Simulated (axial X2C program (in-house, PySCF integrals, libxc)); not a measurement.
# RgS with a deliberately poor setting

Computed with an in-house relativistic program for diatomic molecules.

Input:
```json
{"zs": [111, 16], "q": 0, "bas": ["dyall-v2z", "dyall-v2z"], "levels": ["PBE0", "HF", "BLYP", "PBE"], "cc": false, "r0": 2.1, "npts": 10, "nst": 2, "ntry": 6, "opt": {"pick": 3}}
```
```bash
python so2c_b.py task.json out
```

Keys: zs atomic numbers; q charge; bas basis sets; levels methods; cc coupled cluster on or off; r0 starting distance in Å; npts points on the curve; nst determinants followed; ntry starts of the search; pick rank of the determinant followed. HF also brings MP2.

**Question.** One numerical setting was spoiled on purpose. Which, and what came out?

**Answer.** An excited determinant was followed. States: spin-free M_S = 1/2, Λ = 0; 2c Ω = 1/2. The apparent results, which are not to be taken for properties of RgS:

| Hamiltonian | level | points converged | Re (Å) | ωe (cm⁻¹) | De (eV) | curve-fit residual (μEh) |
| --- | --- | --- | --- | --- | --- | --- |
| spin-free | PBE0 | 10 of 10 | 2.237 | 409 | 1.03 | 12 |
| spin-free | HF | 10 of 10 | 2.227 | 414 | -1.38 | 170 |
| spin-free | MP2 | 10 of 10 | 2.201 | 563 | 0.95 | 560 |
| spin-free | BLYP | 10 of 10 | 2.329 | 331 | 1.29 | 1.4 |
| spin-free | PBE | 10 of 10 | 2.281 | 367 | 1.57 | 1.2 |
| 2c | PBE0 | 10 of 10 | 2.218 | 401 | 1.24 | 0.72 |
| 2c | HF | 10 of 10 | 2.282 | 236 | -0.53 | 43 |
| 2c | MP2 | 10 of 10 | 2.122 | 733 | 0.65 | 410 |
| 2c | BLYP | 10 of 10 | 2.313 | 324 | 1.33 | 1.2 |
| 2c | PBE | 10 of 10 | 2.263 | 365 | 1.66 | 1 |

Time and hardware: 11 timed runs behind this (inputs of 2 atoms) took 3.3 to 35 s of wall time each (median 9.1 s), on one thread of Arm Neoverse V1. The hosts were shared with other jobs.
